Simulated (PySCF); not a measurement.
C₃H₄O₃.

```xyz
10

O     -2.4185     0.0383     0.0000
C     -1.2966    -0.3938     0.0000
C     -0.0501     0.4880     0.0000
O      0.8515     0.1097     1.0318
C      1.7532    -0.2751     0.0000
O      0.8515     0.1097    -1.0318
H     -1.0591    -1.4932     0.0000
H     -0.3287     1.5619     0.0000
H      2.6915     0.3153     0.0000
H      1.9809    -1.3598     0.0000
```

Coordinates come from a r2SCAN-D4/def2-SVP optimisation. The values are those of a single conformer.

Computed with PBE/pcSseg-1 (PySCF). Non-relativistic, no solvent.

**Question.** Give the absolute GIAO shielding of each atom: isotropic value and principal components (ppm). (An estimate is asked for; the answer gives what the named calculation found.)

**Answer.** 
```csv
atom,σ(iso),σ11,σ22,σ33,span
O1,-375.2,-1019.6,-452.9,347.0,1366.6
C2,-16.8,-100.5,-19.3,69.5,170.0
C3,62.7,45.4,67.8,75.0,29.7
O4,256.7,163.6,270.7,335.9,172.3
C5,63.4,40.0,45.1,105.1,65.1
O6,256.7,163.6,270.7,335.9,172.3
H7,21.1,19.8,20.9,22.6,2.8
H8,25.6,23.4,24.2,29.2,5.8
H9,24.6,22.9,23.4,27.4,4.4
H10,24.5,22.7,23.3,27.4,4.7
```
